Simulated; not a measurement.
`C#[C][Zr]([Cl])([Cl])[C]#C` + H–F → `C#[C][Zr]([F])([Cl])[Cl]` + `C#C` at 400 K and 1 bar (ligand exchange at a Zr–C bond).

Calculated with an electronic-structure code (gas phase, PBE0-D4/def2-TZVP geometries, no zero-point term in ΔE). CCSD(T)/CBS adds triple-zeta CCSD(T) − MP2 to the extrapolated MP2 energy (def2 sets, frozen cores). This one scheme is used for every species. Elements past krypton have def2 core potentials. For Zr outer-core shells are correlated without core-valence functions, which leaves a few kJ/mol of doubt a bond.

```tsv
species	CCSD(T)/CBS energy (Eh)	H − E (kJ/mol)	S (J/(mol·K))
`C#[C][Zr]([Cl])([Cl])[C]#C`	-1120.00305	146.4	480.4
H–F	-100.39570	36.5	182.2
`C#[C][Zr]([F])([Cl])[Cl]`	-1143.22758	97.2	439.5
`C#C`	-77.22717	85.5	213.8
```

H − E and S are ideal-gas, rigid-rotor, harmonic terms from PBE0-D4/def2-TZVP. 1 Eh = 2625.50 kJ/mol, R = 8.31446 J/(mol·K).

Q: By hand: ΔE, ΔH, ΔS and ΔG.

A: ΔE = (-1143.22758) + (-77.22717) − (-1120.00305) − (-100.39570) = -0.05600 Eh = -147.0 kJ/mol. Δ(H − E) = 97.2 + 85.5 − 146.4 − 36.5 = -0.2, so ΔH = -147.2 kJ/mol. ΔS = 439.5 + 213.8 − 480.4 − 182.2 = -9.3 J/(mol·K). ΔG = -147.2 − 400 × (-9.3)/1000 = -143.5 kJ/mol.

Q: By hand: the equilibrium constant, and the temperature at which ΔG would vanish if ΔH and ΔS stayed fixed.

A: log₁₀ K = −ΔG/(RT ln 10) = 18.7. ΔG = 0 at ΔH/ΔS = 15828 K, far beyond where these terms or the molecules hold.

The number of gas molecules stays the same, so ΔS is small and ΔH decides. A doubt of 5 kJ/mol in ΔE shifts log₁₀ K by 0.7 here. Modes under 60 cm⁻¹, often nearly free rotors, make the harmonic entropy too high. These are equilibria of isolated gas molecules and say nothing of rates. Largest T1 diagnostic: 0.016 (customary marks: 0.02 for closed shells, 0.045 for open ones).

Wall-clock times of runs on species here (2 to 9 atoms): PBE0-D4/def2-TZVP relaxation (4 runs), 0.76 to 46 s each; PBE0-D4/def2-TZVP vibrational analysis (4 runs), 1.2 s to 3.9 min each. They ran on 2 to 4 threads of Arm Neoverse V1 or Arm Neoverse V2 (where recorded). Some hosts were shared with other jobs. The program was a development build.
